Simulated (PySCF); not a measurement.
Ga(H)(Me)2(OH2) (C2H9GaO), SMILES O.[GaH]([CH3])[CH3] (of its parts, which are bonded in the computed structure), neutral, multiplicity 1.

Geometry optimised at B3LYP-D3(BJ)/def2-SVP. The structure was generated by enumeration; whether it is a known compound was not checked.

Vertical ionisation energy (IE) and electron affinity (EA) in eV. Rows of orbital energies are one-electron estimates. Where ΔSCF, EOM or ADC give a negative EA the extra electron is unbound and the value depends on the basis.

```csv
level,IE,EA
"−ε(HOMO), −ε(LUMO), r2SCAN/def2-TZVP (PySCF)",6.11,0.50
"−ε(HOMO), −ε(LUMO), PBE/def2-TZVP (PySCF)",5.87,1.15
```
